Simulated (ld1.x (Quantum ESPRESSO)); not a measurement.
## PW91 TM dataset for Rn, fully relativistic all-electron reference.

ld1.x (Quantum ESPRESSO) 7.5 input, shortened:

```
&input
   title='Rn', zed=86., rel=2, dft='PW91', iswitch=3,
   config='[Xe] 4f14 5d10 6s2 6p6', rel_dist='average'
 /
 &inputp
   pseudotype=2, tm=.true., lloc=0,
   nlcc=.false.
 /
3
5P  2  1   6.00   0.00  1.40  1.40  0.0
5D  3  2  10.00   0.00  1.22  1.22  0.0
6S  1  0   2.00   0.00  1.40  1.40  0.0
 &test
   configts(1)='5p6 5d10 6s2 6p6'
 /
```

Open shells are filled in proportion to 2j + 1 (rel_dist='average').

Occupied shells without a wave of their own: 6p. They enter only through the test configuration that unscreens the potential.

(1) Estimate the cutoffs (Ry, on a coarse ladder) from which the occupation-weighted sum of valence levels, in a spherical-Bessel basis at the reference potential, stays within 10 and 1 mRy of its value at 400 Ry.

(2) What does a ghost test show?

(3) Tests: 5p6 5d10 6s2 6p5; 5p6 5d10 6s2 6p4; 5p6 5d10 6s2 6p3; 5p6 5d9 6s2 6p6; 5p5 5d10 6s2 6p6; 5p6 5d10 6s2 6p5.5; 5p6 5d10 6s2 6p2. Which has the largest error in its energy relative to the reference configuration, and how large is it?

Results:

(1) 110 Ry and 180 Ry.

(2) No extra level below or beside the all-electron valence levels (p1/2, p3/2, d3/2, d5/2, s, f tested).

(3) 5p6 5d10 6s2 6p2, with +18862 meV (all-electron minus pseudo) on +102.90 eV.

Timing: the run behind this needed 7 s on one thread (processor not recorded).
